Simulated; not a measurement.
Starting geometry of a relaxation: H6O3Si2 (intended: SMILES O[SiH](O)O[SiH3]), positions of Si2 and O3 exchanged.

```xyz
11

O      1.9654     1.1685     1.1220
Si     1.2812     0.0253    -1.3398
O      0.6632     0.6143     0.1510
O     -0.1607    -0.6480     0.9839
Si    -1.6089    -0.9442     0.1023
H      2.3625     1.9142     0.6053
H     -0.2430     1.7466    -0.1062
H      1.8450    -0.7492    -1.0889
H     -2.3573    -2.0255     0.7598
H     -2.4522     0.2620     0.0838
H     -1.2952    -1.3641    -1.2731
```
Charge 0, spin multiplicity 1.

**Question.** Describe the outcome of relaxing it with PBE0/def2-TZVP, restricted.

**Answer.** After 62 energy evaluations the energy has fallen by 1792.4 kJ/mol and it ends as a complex of H4OSi + H2O2Si (closest contact O3···H7 1.8 Å), SMILES O=[SiH]O.O[SiH3]. Against the start: Newly counted as bonds: O1–Si2 (2.80 → 1.60 Å), O4–H7 (2.63 → 0.99 Å). The end point (Cs): minimum of the loosely bound pieces.

Final geometry:
```xyz
11

O      2.1058     0.7060     0.6962
Si     2.0472     1.1458    -0.8449
O      0.8600     0.9111    -1.7697
O     -0.4433    -0.2748     0.2839
Si    -1.9031    -0.9938     0.5455
H      1.2717     0.2644     0.9609
H     -0.2283     0.0877    -0.6064
H      3.3110     1.8024    -1.2079
H     -1.9027    -1.4196     1.9658
H     -3.0267    -0.0489     0.3079
H     -2.0915    -2.1803    -0.3311
```

Another start of this set ends 241.7 kJ/mol lower at this level (the intended structure, SMILES O[SiH](O)O[SiH3]; C1). On the way the run lingered on a plateau 19.15 kJ/mol above its end. Distances between the pieces and their soft modes are only loosely converged. Bonds are judged by distance (1.2 times the sum of covalent radii, 1.32 for bridging hydrogen, 1.5 where pieces are held stiffly; atoms across a flat four-ring of two O, N, S or halogen bridges, and doubly bridged s-block atoms, are not joined).
